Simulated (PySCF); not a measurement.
## C3H12SSi2: core ionisation energies

(Me)3Si-S-SiH3, C₃H₁₂SSi₂.
Geometry (PBE0-D3(BJ)/def2-SVP, Å), atoms numbered from 1 in this order:
```xyz
18
C3H12SSi2 angstrom
Si     0.2519    0.2426    0.4752
C      1.2676   -1.1104   -0.3365
C      0.8267    0.5570    2.2299
C      0.3197    1.8149   -0.5446
S     -1.8193   -0.3952    0.6941
Si    -2.2181   -1.1685   -1.2601
H      0.9528   -1.2956   -1.3753
H      2.3302   -0.8180   -0.3586
H      1.1801   -2.0555    0.2207
H      1.8634    0.9306    2.2329
H      0.7895   -0.3669    2.8267
H      0.1915    1.3088    2.7230
H     -0.2889    2.6073   -0.0830
H     -0.0548    1.6479   -1.5661
H      1.3586    2.1754   -0.6191
H     -1.7453   -0.2326   -2.3272
H     -3.6962   -1.3313   -1.3662
H     -1.5657   -2.4935   -1.4882
```

Level of theory: delta-SCF UKS SCAN, pcX-2 on the ionised atom, pcseg-1 elsewhere, spin-free X2C (PySCF). These are vertical core ionisation energies against the vacuum level, from separate self-consistent calculations with and without the core hole.

Q: Give the core binding energies atom by atom.

A: 
```json
{"atom(s)": "Si1", "environment": "silicon bonded to 3 C and S", "level": "Si 2p3/2", "binding energy (eV)": "106.44", "2p1/2 (eV)": "107.07", "above the level's lowest (eV)": "0.00", "count": "1"}
{"atom(s)": "Si6", "environment": "silicon bonded to S and 3 H", "level": "Si 2p3/2", "binding energy (eV)": "106.99", "2p1/2 (eV)": "107.61", "above the level's lowest (eV)": "+0.55", "count": "1"}
{"atom(s)": "C2/C3/C4", "environment": "carbon bonded to Si and 3 H", "level": "C 1s", "binding energy (eV)": "290.12", "2p1/2 (eV)": "–", "above the level's lowest (eV)": "0.00", "count": "3"}
{"atom(s)": "Si1", "environment": "silicon bonded to 3 C and S", "level": "Si 1s", "binding energy (eV)": "1846.33", "2p1/2 (eV)": "–", "above the level's lowest (eV)": "0.00", "count": "1"}
{"atom(s)": "Si6", "environment": "silicon bonded to S and 3 H", "level": "Si 1s", "binding energy (eV)": "1846.82", "2p1/2 (eV)": "–", "above the level's lowest (eV)": "+0.49", "count": "1"}
{"atom(s)": "S5", "environment": "sulfur bonded to 2 Si", "level": "S 1s", "binding energy (eV)": "2475.96", "2p1/2 (eV)": "–", "above the level's lowest (eV)": "0.00", "count": "1"}
```

The listed Si 1s values span 0.49 eV, from Si1 (bonded to S and 3 C) to Si6 (bonded to S and 3 H).

The listed Si 2p3/2 values span 0.55 eV, from Si1 (bonded to S and 3 C) to Si6 (bonded to S and 3 H).

Q: Which effective nuclear charge Zeff reproduces each element's mean 1s value in the hydrogen-like formula E = 13.606 eV × Zeff²?

A: C (Z = 6): mean 290.1 eV, Zeff = 4.62, Z − Zeff = 1.38; Si (Z = 14): mean 1846.6 eV, Zeff = 11.65, Z − Zeff = 2.35; S (Z = 16): mean 2476.0 eV, Zeff = 13.49, Z − Zeff = 2.51. Means run over the listed sites, weighted by atom count.

Q: Which photon wavelength matches the C 1s of C2/C3/C4 threshold?

A: λ = hc/E = 12398.42 eV Å / 290.12 eV = 42.735 Å.

One atom of each set of topologically equivalent atoms was ionised and stands for the set; in this conformer not all members are related by symmetry, and their own values weren't computed. Not every level is listed. 2p3/2 and 2p1/2 are the ΔSCF energy of one spin-free 2p hole plus the eigenvalues of a spin–orbit and ligand-field matrix of the shell. 2p1/2 minus 2p3/2 (ligand field included): Si 0.62 eV. Isolated species at its PBE0-D3(BJ)/def2-SVP geometry, gas phase.

Cost: the PySCF run behind this (18 atoms in its input) needed 71 s of wall time on one thread of Arm Neoverse V1, with a peak memory of 0.81 GiB. The host was shared with other jobs.
